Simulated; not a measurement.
**Nudged elastic band run: Cl$_{3}$FH$_{2}$OSi**

The input (input.yaml):

```yaml
crystal:
  periodic: [false, false, false]
  atoms:
    - { symbol: Si, position_ang: [-0.828095, 0.426781, -0.63202] }
    - { symbol: F, position_ang: [-0.614975, -1.168849, -0.521534] }
    - { symbol: Cl, position_ang: [-2.262669, 0.694186, -2.067812] }
    - { symbol: Cl, position_ang: [-1.495054, 1.196007, 1.124773] }
    - { symbol: Cl, position_ang: [0.902418, 1.30258, -1.278236] }
    - { symbol: H, position_ang: [0.945215, -1.431055, 1.146526] }
    - { symbol: O, position_ang: [1.295337, -0.567514, 1.406245] }
    - { symbol: H, position_ang: [2.057823, -0.452037, 0.822057] }
basis:
  gaussian: { orbitals: def2-SVP }
hamiltonian:
  xc: b3lyp
  dispersion: d4
neb:
  order_check: false
  images: 5
  f_tol: 0.05
  max_iterations: 60
  spring: 0.5
  final_atoms:
    - { symbol: Si, position_ang: [-0.1643567, 0.79320534, -0.32033287] }
    - { symbol: F, position_ang: [-0.81503565, -2.19837839, 0.91583803] }
    - { symbol: Cl, position_ang: [-1.12900122, 0.02681989, -1.94788301] }
    - { symbol: Cl, position_ang: [-1.49370127, 1.28871326, 1.13524612] }
    - { symbol: Cl, position_ang: [0.9234878, 2.43626257, -0.90250288] }
    - { symbol: H, position_ang: [-0.01948277, -1.71181158, 0.83842146] }
    - { symbol: O, position_ang: [0.90038075, -0.31134111, 0.3204151] }
    - { symbol: H, position_ang: [1.79770906, -0.32337098, -0.03920294] }
  initial_path:
    images:
      - { positions_ang: [[-0.828095, 0.426781, -0.63202], [-0.614975, -1.168849, -0.521534], [-2.262669, 0.694186, -2.067812], [-1.495054, 1.196007, 1.124773], [0.902418, 1.30258, -1.278236], [0.945215, -1.431055, 1.146526], [1.295337, -0.567514, 1.406245], [2.057823, -0.452037, 0.822057]] }
      - { positions_ang: [[-0.69773547, 0.45778942, -0.50394707], [-0.7162435, -1.20838548, -0.19063441], [-1.87587856, 0.41171908, -2.05220704], [-1.53511739, 1.23266332, 1.13570631], [0.86838966, 1.55415092, -1.11679206], [0.71160768, -1.39005665, 1.02381306], [1.25191256, -0.5261017, 1.14759699], [1.99306502, -0.53167992, 0.55646323]] }
      - { positions_ang: [[-0.56737593, 0.48879785, -0.37587414], [-0.817512, -1.24792196, 0.14026517], [-1.48908813, 0.12925215, -2.03660208], [-1.57518078, 1.26931964, 1.14663962], [0.83436133, 1.80572185, -0.95534812], [0.47800035, -1.3490583, 0.90110012], [1.20848812, -0.4846894, 0.88894899], [1.92830704, -0.61132284, 0.29086945]] }
      - { positions_ang: [[-0.4370164, 0.51980627, -0.24780121], [-0.9187805, -1.28745844, 0.47116476], [-1.10229769, -0.15321477, -2.02099712], [-1.61524418, 1.30597596, 1.15757293], [0.80033299, 2.05729277, -0.79390418], [0.24439303, -1.30805995, 0.77838717], [1.16506367, -0.4432771, 0.63030098], [1.86354906, -0.69096575, 0.02527568]] }
      - { positions_ang: [[-0.34612983, 0.6109393, -0.27197843], [-0.88419888, -1.59109842, 0.61938918], [-1.11119887, -0.09320321, -1.99662575], [-1.57472988, 1.30022172, 1.15013066], [0.8413846, 2.18361604, -0.83010375], [0.15643443, -1.44264383, 0.7983986], [1.07683603, -0.39929843, 0.52700569], [1.8416024, -0.56843416, 0.00378281]] }
      - { positions_ang: [[-0.25524326, 0.70207232, -0.29615565], [-0.84961727, -1.8947384, 0.7676136], [-1.12010004, -0.03319166, -1.97225438], [-1.53421557, 1.29446749, 1.14268839], [0.8824362, 2.3099393, -0.86630331], [0.06847583, -1.57722771, 0.81841003], [0.98860839, -0.35531977, 0.42371039], [1.81965573, -0.44590257, -0.01771007]] }
      - { positions_ang: [[-0.1643567, 0.79320534, -0.32033287], [-0.81503565, -2.19837839, 0.91583803], [-1.12900122, 0.02681989, -1.94788301], [-1.49370127, 1.28871326, 1.13524612], [0.9234878, 2.43626257, -0.90250288], [-0.01948277, -1.71181158, 0.83842146], [0.90038075, -0.31134111, 0.3204151], [1.79770906, -0.32337098, -0.03920294]] }
```

Command:

```bash
$ dft run input.yaml --threads 2 --pin off --max-ram 3072MiB --backend cpu --events-out ev --progress --plain --runs-dir out
```

Output, in part (warnings, iteration lines, the closing report on the highest movable image, with atoms numbered from 0):

```
NEB end point (image 0): max|allowed force component| = 2.949e-2 eV/Å (the criterion of neb.relax_end_points is 1.000e-2)
NEB end point (image 6): max|allowed force component| = 1.534e-2 eV/Å (the criterion of neb.relax_end_points is 1.000e-2)
NEB iter   1: max|band force component| = 3.242e0 eV/Å  barrier→ = 1.7344 eV  barrier← = 1.4712 eV  Δτ_max = 0.1960 Å  (181 SCF iters)
NEB iter   2: max|band force component| = 2.205e0 eV/Å  barrier→ = 1.3396 eV  barrier← = 1.0764 eV  Δτ_max = 0.2000 Å  (149 SCF iters)
NEB iter   3: max|band force component| = 2.409e0 eV/Å  barrier→ = 1.2080 eV  barrier← = 0.9447 eV  Δτ_max = 0.0994 Å  (143 SCF iters)
NEB iter   4: max|band force component| = 1.012e0 eV/Å  barrier→ = 1.1476 eV  barrier← = 0.8844 eV  Δτ_max = 0.1030 Å  (143 SCF iters)
NEB iter   5: max|band force component| = 5.428e-1 eV/Å  barrier→ = 1.0337 eV  barrier← = 0.7704 eV  Δτ_max = 0.0887 Å  (145 SCF iters)
NEB iter   6: max|band force component| = 6.572e-1 eV/Å  barrier→ = 0.9484 eV  barrier← = 0.6851 eV  CI = image 3  Δτ_max = 0.1856 Å  (145 SCF iters)
NEB iter   7: max|band force component| = 4.987e-1 eV/Å  barrier→ = 1.2228 eV  barrier← = 0.9595 eV  CI = image 3  Δτ_max = 0.2000 Å  (144 SCF iters)
NEB iter   8: max|band force component| = 5.029e-1 eV/Å  barrier→ = 1.1628 eV  barrier← = 0.8995 eV  CI = image 3  Δτ_max = 0.0696 Å  (145 SCF iters)
NEB iter   9: max|band force component| = 5.547e-1 eV/Å  barrier→ = 1.1508 eV  barrier← = 0.8875 eV  CI = image 3  Δτ_max = 0.0356 Å  (143 SCF iters)
NEB iter  10: max|band force component| = 4.755e-1 eV/Å  barrier→ = 1.1410 eV  barrier← = 0.8778 eV  CI = image 3  Δτ_max = 0.0714 Å  (139 SCF iters)
NEB iter  11: max|band force component| = 2.508e-1 eV/Å  barrier→ = 1.1196 eV  barrier← = 0.8564 eV  CI = image 3  Δτ_max = 0.0989 Å  (137 SCF iters)
NEB iter  12: max|band force component| = 1.697e-1 eV/Å  barrier→ = 1.1132 eV  barrier← = 0.8499 eV  CI = image 3  Δτ_max = 0.1451 Å  (134 SCF iters)
NEB iter  13: max|band force component| = 5.828e-1 eV/Å  barrier→ = 1.1105 eV  barrier← = 0.8472 eV  CI = image 3  Δτ_max = 0.0716 Å  (138 SCF iters)
NEB iter  14: max|band force component| = 1.447e-1 eV/Å  barrier→ = 1.1077 eV  barrier← = 0.8444 eV  CI = image 3  Δτ_max = 0.1010 Å  (133 SCF iters)
NEB iter  15: max|band force component| = 1.463e-1 eV/Å  barrier→ = 1.1053 eV  barrier← = 0.8420 eV  CI = image 3  Δτ_max = 0.0497 Å  (133 SCF iters)
NEB iter  16: max|band force component| = 9.251e-2 eV/Å  barrier→ = 1.1020 eV  barrier← = 0.8387 eV  CI = image 3  Δτ_max = 0.0314 Å  (131 SCF iters)
NEB iter  17: max|band force component| = 5.721e-2 eV/Å  barrier→ = 1.1001 eV  barrier← = 0.8369 eV  CI = image 3  Δτ_max = 0.0248 Å  (135 SCF iters)
NEB iter  18: max|band force component| = 1.776e-1 eV/Å  barrier→ = 1.0992 eV  barrier← = 0.8360 eV  CI = image 3  Δτ_max = 0.0124 Å  (133 SCF iters)
NEB iter  19: max|band force component| = 2.296e-2 eV/Å  barrier→ = 1.0989 eV  barrier← = 0.8356 eV  CI = image 3  Δτ_max = 0.0000 Å  (260 SCF iters)
Total energy: -50230.58676638 eV, -1845.9400161501 hartree
Atom 0 at    -0.371680     0.398100    -0.173851 Å, force    -0.002261    -0.011574     0.001550 eV/Å
Atom 1 at    -0.942883    -1.294034     0.511023 Å, force    -0.002269     0.003658     0.002551 eV/Å
Atom 2 at    -1.151427    -0.146951    -2.005629 Å, force     0.000465    -0.000964     0.000560 eV/Å
Atom 3 at    -1.594757     1.359401     1.166545 Å, force     0.000930     0.001895     0.000360 eV/Å
Atom 4 at     0.877299     1.984768    -0.798399 Å, force     0.000087     0.003309     0.003137 eV/Å
Atom 5 at     0.252763    -1.351183     0.656399 Å, force    -0.001948     0.001927     0.000885 eV/Å
Atom 6 at     1.023087    -0.497178     0.518369 Å, force     0.004762     0.002373    -0.021494 eV/Å
Atom 7 at     1.907599    -0.452824     0.125542 Å, force     0.000235    -0.000625     0.012450 eV/Å
Dipole moment:     0.604144    -0.416386     0.111188 e Å
```

It converged. Another band between the same ends (5 images) ends at a top of the same energy, where a vibrational analysis finds 1 clearly imaginary mode. The orbitals stay closed-shell, which can raise the energy where a bond breaks towards radicals; this wasn't checked here.

Final band (atoms are numbered from 1 in the order of the input):

| image | path coordinate (Å) | energy (eV) | Si1–F2 (Å) | H6–O7 (Å) | Si1–O7 (Å) |
| --- | --- | --- | --- | --- | --- |
| 0 | 0.00 | 0.00 | 1.61 | 0.97 | 3.11 |
| 1 | 0.96 | 0.25 | 1.62 | 0.97 | 2.71 |
| 2 | 1.92 | 0.57 | 1.66 | 0.97 | 2.03 |
| 3 | 2.88 | 1.10 | 1.91 | 1.16 | 1.80 |
| 4 | 3.38 | 0.66 | 2.33 | 1.49 | 1.71 |
| 5 | 3.88 | 0.32 | 2.86 | 1.69 | 1.67 |
| 6 | 4.37 | 0.26 | 3.30 | 1.75 | 1.66 |

Run time: 4.7 min on 2 threads of Intel(R) Xeon(R) Platinum 8488C (Sapphire Rapids), with other jobs on the host, peak memory 0.29 GiB.
